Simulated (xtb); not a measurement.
xtb input:

```bash
xtb mol.xyz --gfnff --opt tight --chrg 1 --uhf 0
```
mol.xyz:
```
2

La    -0.00000000    -0.00000000    -0.23123364
O      0.00000000     0.00000000     1.64753969
```

What final total energy does it print?

1.13460 Eh (GFN-FF).
